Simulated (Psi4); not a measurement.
Here is a job for Psi4.
```
memory 2 GB

molecule {
-1 2
  C    -1.88086609   -0.24439940    0.19810488
  Si   -0.03103582    0.22941078    0.24173562
  Cl    0.94280005   -0.93243123   -1.17927851
  Cl   -0.31054700    2.07327251   -1.15476151
  Cl    0.45531735   -1.18432133    2.03091734
  H    -2.02275001   -1.28867211    0.46708769
  H    -2.44430575    0.35993545    0.90406427
  H    -2.30194304   -0.07745725   -0.79099435
}

set basis cc-pvdz
set reference uhf

energy('mp2')
print_variables()
```

Problem. What nuclear repulsion energy does MP2/cc-pVDZ in Psi4 give?

Solution. 412.1299 Eh

Problem. What total energy does MP2/cc-pVDZ give?

Solution. -1707.8901 Eh

Problem. What is the computed number of basis functions (MP2/cc-pVDZ)?

Solution. 101

A gas-phase anion may not be bound at this level; its values then depend on the basis.

These values belong to the state on which the SCF converged, which isn't shown to be the lowest.
